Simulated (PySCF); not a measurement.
BrClMg, singlet, at a GFN2-xTB geometry (such geometries of metal compounds can be far from the true shape).

The PySCF input:
```python
from pyscf import gto, scf, dft
from pyscf.prop import polarizability

mol = gto.M(
    atom='''
Mg    0.872603   -0.221741   -0.222965
Cl    1.729329    0.910783   -1.816507
Br   -1.139138   -0.366355    0.958748
''',
    basis='cc-pvdz',
    charge=0,
    spin=0,
    verbose=4,
)

mf = dft.RKS(mol)
mf.xc = 'pbe0'
mf.kernel()
alpha = mf.Polarizability().polarizability()[2, 2]
print('alpha_zz =', alpha)
```

Task: Give the dipole moment at the level PBE0/cc-pVDZ, polarisability run with PySCF.

Result: 3.60 D

Task: Give the HOMO energy at the level PBE0/cc-pVDZ, polarisability.

Result: -8.18 eV

Task: Estimate the polarisability along z that PBE0/cc-pVDZ, polarisability returns for this input.

Result: 44.8 bohr³

Task: Estimate the total energy that PBE0/cc-pVDZ, polarisability returns for this input.

Result: -3233.999194 Ha

Task: Estimate the HOMO-LUMO gap that PBE0/cc-pVDZ, polarisability returns for this input.

Result: 5.73 eV
